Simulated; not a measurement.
Coupled-cluster diagnostics for the cluster B₃C₂.

Geometry of the doublet (PBE0-D4/def2-SVP):

```xyz
5

B    -1.001    0.535    1.166
B     0.135   -0.661   -0.868
B     0.428    0.468    0.345
C    -0.966   -0.361    0.063
C     1.404    0.019   -0.706
```

Correlated methods freeze 5 core orbitals. At PBE0-D4/def2-TZVP a triplet of charge 1 lies 0.95 eV below the restricted singlet at the same geometry. The structure comes from a short search, and lower isomers may exist.

Geometry of the charge 0 quartet (PBE0-D4/def2-SVP):

```xyz
5

B     0.2378   -1.5541    0.5329
B    -0.1023    1.0851    0.3040
B    -0.0145   -0.3773   -0.6375
C     0.1116   -0.1734    0.9655
C    -0.2326    1.0197   -1.1649
```

Problem. Estimate the CCSD(T) correlation energy, the shares of MP2 and (T), T1 and the reference's ⟨S²⟩ for: charge 0, doublet, own geometry in def2-TZVPP; charge 0, quartet, own geometry in def2-TZVPP; charge 1, singlet, vertical in def2-TZVPP; charge -1, singlet, vertical in def2-TZVPD; and the rough time on 4 threads of Arm Neoverse V2 on a shared host.

Solution. 
```
                          state       basis  correlation (eV)  MP2 share (%)  (T) share (%)     T1  ⟨S²⟩ (pure)  wall time                                              remarks
charge 0, doublet, own geometry  def2-TZVPP           -15.463           85.9            7.2  0.070  1.95 (0.75)       35 s  flagged by the program, large T1, spin-contaminated
charge 0, quartet, own geometry  def2-TZVPP           -15.170           88.9            6.8  0.041  3.87 (3.75)       32 s                                                    –
    charge 1, singlet, vertical  def2-TZVPP           -16.109           88.6            7.9  0.041  0.00 (0.00)       14 s                    large T1, restricted SCF unstable
   charge -1, singlet, vertical  def2-TZVPD           -18.592           93.1            8.4  0.041  0.00 (0.00)       25 s                    large T1, restricted SCF unstable
```
Customary marks for T1 are 0.02 (closed shells), 0.045 (open shells) and about 0.05 (3d metals). T1 exceeds 0.02 in 4 of 4 rows and 0.045 in 1; the higher it lies, the less the single-reference result can be trusted.
